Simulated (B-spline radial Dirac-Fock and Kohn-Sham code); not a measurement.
Compton profile of Rn⁶³⁺

System: radon as Rn⁶³⁺, configuration 1s2 2s2 2p6 3s2 3p6 3d5.

Level of theory: the impulse approximation on Dirac-Fock orbitals of the configuration average with a finite nucleus; an atomic code on a B-spline grid. pz is in atomic units of momentum; subshell profiles are per electron, for a selection of subshells; open shells are spread over both j values by their weights.

| pz | J total | J 2p1/2 | J 3s1/2 | J 3d5/2 |
| --- | --- | --- | --- | --- |
| 0 | 0.6389 | 0.0141 | 0.0603 | 0.0254 |
| 0.8 | 0.6374 | 0.0141 | 0.0596 | 0.0254 |
| 1 | 0.6365 | 0.0141 | 0.0592 | 0.0254 |
| 1.2 | 0.6355 | 0.0141 | 0.0587 | 0.0254 |
| 1.4 | 0.6342 | 0.0141 | 0.0582 | 0.0254 |
| 1.6 | 0.6328 | 0.0141 | 0.0575 | 0.0254 |
| 1.8 | 0.6312 | 0.0141 | 0.0568 | 0.0254 |
| 2 | 0.6293 | 0.0141 | 0.0561 | 0.0254 |
| 2.5 | 0.6240 | 0.0141 | 0.0538 | 0.0254 |
| 3 | 0.6174 | 0.0141 | 0.0513 | 0.0254 |
| 4 | 0.6008 | 0.0141 | 0.0452 | 0.0254 |
| 5 | 0.5798 | 0.0141 | 0.0386 | 0.0253 |
| 7 | 0.5264 | 0.0141 | 0.0255 | 0.0250 |
| 10 | 0.4299 | 0.0138 | 0.0117 | 0.0236 |
| 15 | 0.2806 | 0.0130 | 0.00528 | 0.0176 |
| 20 | 0.1831 | 0.0115 | 0.00501 | 0.0105 |
| 30 | 0.08812 | 0.00767 | 0.00198 | 0.00257 |
| 40 | 0.04622 | 0.00440 | 0.000413 | 0.000575 |
| 60 | 0.01603 | 0.00128 | 0.000169 | 3.86e-05 |
| 100 | 0.003685 | 0.000147 | 7.82e-05 | < 1e-6 |

J(0) = 0.6389. The 3p3/2 subshell gives the largest part, 24 %.

Mean momentum ⟨p⟩ by subshell (a.u.): 1s1/2 98.3, 2s1/2 35.3, 2p1/2 45.9, 2p3/2 38.5, 3s1/2 18.7, 3p1/2 22.1, 3p3/2 19.9, 3d3/2 23.8, 3d5/2 23.1.

Values without a named source are computed, but for edge energies of neutral atoms, which are taken from tables.
